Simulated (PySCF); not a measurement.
ClCu, triplet, geometry from GFN2-xTB (such geometries of metal compounds can be far from the true shape) (the triplet is an excited state: CuCl's ground state is a closed-shell singlet).

Here is a job for PySCF.
```python
from pyscf import gto, scf, dft

mol = gto.M(
    atom='''
Cu   -0.00000000   -0.00000000   -0.78379974
Cl    0.00000000    0.00000000    1.33707015
''',
    basis='def2-tzvp',
    spin=2,
    verbose=4,
)

mf = dft.UKS(mol)
mf.xc = 'pbe'
mf.kernel()
mf.analyze()
```

Q: What does this run give for the HOMO energy, <S^2>, total energy, dipole moment?

A: 
```json
{
 "HOMO energy": "-4.60 eV",
 "<S^2>": "2.002",
 "total_energy": "-2100.2537 Eh",
 "dipole_moment": "0.31 D"
}
```

These values belong to the state on which the SCF converged, which isn't shown to be the lowest.
